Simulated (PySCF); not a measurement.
**Finite-field polarisability of V²⁺ (vanadium, charge +2)**

[Ar] 3d3, high-spin 4F determinant. Computed with PySCF 2.14 in aug-cc-pVDZ, with no relativity, point nucleus. Frozen: [Ar]. Energy changes in a uniform field (μhartree):

| axis | F (au) | HF | MP2 | CCSD | CCSD(T) |
| --- | --- | --- | --- | --- | --- |
| x | 0.0073 | -99.299 | -102.950 | -104.815 | -104.928 |
| x | 0.0146 | -397.365 | -411.989 | -419.470 | -419.924 |
| y | 0.0073 | -99.299 | -102.950 | -104.815 | -104.928 |
| y | 0.0146 | -397.365 | -411.989 | -419.470 | -419.924 |
| z | 0.0073 | -99.299 | -102.950 | -104.815 | -104.928 |
| z | 0.0146 | -397.365 | -411.989 | -419.470 | -419.924 |

Task: Derive α along x at CCSD(T) from the two fields.

Result: With ΔE = −αF²/2 − γF⁴/24, α = −(16 ΔE(F) − ΔE(2F))/(6F²) = 3.937 bohr³.

Task: And the mean polarisability at each level?

Result: HF 3.726, MP2 3.863, CCSD 3.933, CCSD(T) 3.937 bohr³.

A double-zeta set is small for polarisabilities.
